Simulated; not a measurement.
Reactions of C$_{2}$H$_{6}$GaIn, SMILES `C=[C]([GaH2])[InH2]`.

Calculated with an electronic-structure code (gas phase, PBE0-D4/def2-TZVP geometries, no zero-point term in ΔE). CCSD(T)/CBS is the MP2 limit (def2-TZVPP, def2-QZVPP) plus CCSD(T) − MP2 in def2-TZVPP, frozen cores. This one scheme is used for every species. Functionals use def2-TZVPP. B3LYP here is the variant with VWN-RPA as its local correlation; programs differ in this. Elements past krypton have def2 core potentials. For Ga, I, In, Sb, Se, Sn outer-core shells are correlated without core-valence functions, which leaves a few kJ/mol of doubt a bond. Scalar relativity is left out up to krypton. Each species was taken in one conformer, which may not be the lowest.

```tsv
reaction	CCSD(T)/CBS(def2) (eV)
`C=[C]([GaH2])[InH2]` + H₂S → `[SH][GaH2]` + `C=[CH][InH2]`	?
`C=[C]([GaH2])[InH2]` + SiH₄ → `C=[C]([SiH3])[InH2]` + `[GaH3]`	0.02
`C=[C]([GaH2])[InH2]` + `C1=NC1` → `[InH2][C]1=NC1` + `C=[CH][GaH2]`	-0.24
`C=[C]([GaH2])[InH2]` + `CCC` → `C[CH](C)[GaH2]` + `C=[CH][InH2]`	0.32
`C=[C]([GaH2])[InH2]` + `[CH3][SbH][OH]` → `[CH3][Sb]([OH])[GaH2]` + `C=[CH][InH2]`	-0.46
`C=[C]([GaH2])[InH2]` + HI → `[GaH2][I]` + `C=[CH][InH2]`	?
`C=[C]([GaH2])[InH2]` + H₂Se → `[SeH][InH2]` + `C=[CH][GaH2]`	-1.39
`C=[C]([GaH2])[InH2]` + `OBF` → `FB[O][InH2]` + `C=[CH][GaH2]`	?
`C=[C]([GaH2])[InH2]` + `[CH3][SnH3]` → `[CH3][SnH2][GaH2]` + `C=[CH][InH2]`	-0.52
```

**Question.** Fill in the missing values. (Estimate.)

**Answer.** The program gave: `C=[C]([GaH2])[InH2]` + H₂S → `[SH][GaH2]` + `C=[CH][InH2]`: -1.03 eV; `C=[C]([GaH2])[InH2]` + HI → `[GaH2][I]` + `C=[CH][InH2]`: -1.44 eV; `C=[C]([GaH2])[InH2]` + `OBF` → `FB[O][InH2]` + `C=[CH][GaH2]`: -0.80 eV.

Largest T1 diagnostic: 0.016, for `FB[O][InH2]`.

Wall times of runs on species here (2 to 13 atoms): PBE0-D4/def2-TZVPP single point (22 runs), 0.25 to 7.5 s each; PBE0-D4/def2-TZVP relaxation (22 runs), 0.6 s to 3.3 min each; MP2/def2-QZVPP single point (15 runs), 4.7 to 49 s each; PBE0-D4/def2-TZVP vibrational analysis (22 runs), 2.9 s to 6.4 min each. They ran on 2 to 4 threads of various AMD EPYC and Arm Neoverse processors (where recorded). Some hosts were shared, so the times are rough. The program was a development build.
